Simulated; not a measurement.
The numbers below are computed, except where a source is named.
Species: Db I. Configuration: [Rn] 5f14 6d2.5 7s2 7d0.5 (fractional occupations, a model configuration). Level of theory: scalar-relativistic Kohn-Sham, SOGGA, spin-polarised, spherical densities, finite nucleus; open shells are filled with parallel spins first (spin-orbit coupling, left out, can overturn this in heavy ions); Fermi nuclear charge, rms radius 5.96 fm (estimated from 0.836 A^(1/3) + 0.57 fm) (a radial shooting solver on a logarithmic mesh with Libxc functionals).

Normalised radial functions P(r) = r R(r), r in bohr:

| r | 7s up |
|---|---|
| 0.002062 | 0.0502 |
| 0.002478 | 0.0529 |
| 0.002955 | 0.0547 |
| 0.003552 | 0.0555 |
| 0.00427 | 0.0548 |
| 0.005132 | 0.0519 |
| 0.006169 | 0.0465 |
| 0.007415 | 0.0379 |
| 0.008842 | 0.0263 |
| 0.01063 | 0.0106 |
| 0.01278 | -0.0084 |
| 0.01536 | -0.0296 |
| 0.01846 | -0.0509 |
| 0.02219 | -0.0689 |
| 0.02667 | -0.0792 |
| 0.0318 | -0.0774 |
| 0.03823 | -0.0594 |
| 0.04595 | -0.0240 |
| 0.05523 | 0.0245 |
| 0.06639 | 0.0743 |
| 0.0798 | 0.1074 |
| 0.09516 | 0.1057 |
| 0.1144 | 0.0588 |
| 0.1375 | -0.0250 |
| 0.1653 | -0.1117 |
| 0.1986 | -0.1523 |
| 0.2388 | -0.1096 |
| 0.2847 | 0.0041 |
| 0.3422 | 0.1420 |
| 0.4114 | 0.2126 |
| 0.4945 | 0.1547 |
| 0.5944 | -0.0179 |
| 0.7145 | -0.2152 |
| 0.852 | -0.3235 |
| 1.024 | -0.2863 |
| 1.231 | -0.1002 |
| 1.48 | 0.1691 |
| 1.779 | 0.4322 |
| 2.138 | 0.6140 |
| 2.57 | 0.6772 |
| 3.064 | 0.6285 |
| 3.683 | 0.4962 |
| 4.427 | 0.3329 |
| 5.322 | 0.1900 |
| 6.397 | 0.0913 |
| 7.689 | 0.0350 |
| 9.169 | 0.0117 |
| 11.02 | 0.0029 |
| 13.25 | 0.0005 |
| 15.92 | 0.0001 |
| 19.14 | 0.0000 |
| 23.01 | 0.0000 |
| 27.43 | 0.0000 |
| 32.98 | 0.0000 |
| 39.64 | 0.0000 |
| 47.65 | 0.0000 |

7s up: eigenvalue -9.163 eV, 6 radial nodes at r = 0.0118, 0.0505, 0.131, 0.283, 0.585, 1.32 bohr, <r> = 2.97 bohr, 90 % of the charge inside 4.31 bohr.

Empty levels of this run are not shown, since the potential may be unsettled where no density lies.

Run time: the run behind this needed 0.96 s (wall time) on one thread (processor not recorded).
